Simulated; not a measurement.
Results of a calculation; reference values are marked as such.
Removal energies from the thorium ion Th13+, [Xe] 4f14 5d9, by Delta-SCF beside the eigenvalue of the level emptied. Code: a radial shooting solver on a logarithmic mesh with Libxc functionals. Model: scalar-relativistic Kohn-Sham, LDA (Slater exchange, Perdew-Wang correlation), spin-polarised, spherical densities, finite nucleus; Fermi nuclear charge, rms radius of each element as measured or else 0.836 A^(1/3) + 0.57 fm. Open shells are filled with parallel spins first.

removed from         final configuration  Delta-SCF (eV)  -eigenvalue (eV)
5d                         [Xe] 4f14 5d8          289.82            277.83
5p            [Kr] 4d10 4f14 5s2 5p5 5d9          394.45            381.25
5s            [Kr] 4d10 4f14 5s1 5p6 5d9          490.07            475.73
4f                         [Xe] 4f13 5d9          551.38            528.18

Timing: 5 timed runs behind this took 0.34 to 0.35 s of wall time each (median 0.34 s), on one thread (processor not recorded).
